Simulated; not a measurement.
The numbers below are computed, except where a source is named.
All-electron atom: the berkelium ion Bk65+ in [Ar] 3d10 4s2 4p2.

Code: a radial shooting solver on a logarithmic mesh with Libxc functionals. Model: scalar-relativistic Kohn-Sham, LDA (Slater exchange, VWN5 correlation), spin-polarised, spherical densities, finite nucleus; open shells are filled with parallel spins first (spin-orbit coupling, left out, can overturn this in heavy ions); Fermi nuclear charge, rms radius 5.82 fm (estimated from 0.836 A^(1/3) + 0.57 fm).

Energy parts (hartree):
part                       energy
total                 -28306.0502
kinetic                34719.1258
electron-nucleus      -67074.6263
Hartree                 4388.4314
exchange-correlation    -338.9812

Orbitals (lengths in bohr, moments of r in powers of bohr; r(max) is where P^2 peaks):
orbital,occ.,eigenvalue (hartree),r(max),<r^4>,<1/r>,<r>
1s up,1,-5002.110,0.007367,1.473e-07,135.1,0.01261
1s down,1,-5001.978,0.007367,1.473e-07,135.1,0.01261
2s up,1,-1076.108,0.04443,0.00001946,31.96,0.05279
2s down,1,-1076.027,0.04443,0.00001946,31.96,0.05279
2p up,3,-905.2538,0.03853,0.00001863,25.90,0.04988
2p down,3,-905.1470,0.03853,0.00001863,25.90,0.04988
3s up,1,-380.6839,0.1252,0.0006391,11.93,0.1344
3s down,1,-380.5655,0.1252,0.0006382,11.93,0.1344
3p up,3,-333.2064,0.1287,0.0007690,10.26,0.1388
3p down,3,-333.0730,0.1287,0.0007674,10.26,0.1387
3d up,5,-296.9424,0.1049,0.0005731,9.455,0.1258
3d down,5,-296.8225,0.1049,0.0005716,9.457,0.1258
4s up,1,-187.3363,0.2632,0.008687,5.848,0.2652
4s down,1,-186.8142,0.2630,0.008680,5.854,0.2651
4p up,2,-169.4933,0.2775,0.01078,5.219,0.2783
4p down,0,-168.9611,0.2773,0.01078,5.221,0.2782

The highest occupied level is 4p up at -4612.1 eV. The spin density at the nucleus is -251.5 e/bohr^3 (1s -142.0, 2s 36.5, 3s -20.6, 4s -125.4). The density falls to 0.001 e/bohr^3 at r = 0.70 bohr. Summed over all electrons, <r^2> = 0.7183 bohr^2, which gives a Langevin (diamagnetic) susceptibility term of -0.569 x 10^-6 cm^3/mol. Spin moment in Bohr magnetons: 2. For comparison, the ionisation energy in NIST's Atomic Spectra Database is 4940 eV (theoretical). In exact Kohn-Sham theory the highest level is minus the ionisation energy, but local and semilocal functionals leave it too shallow, through self-interaction and a potential that decays too fast; potentials with the right tail come closer.

Timing: the run behind this took 0.17 s on one thread (processor not recorded).
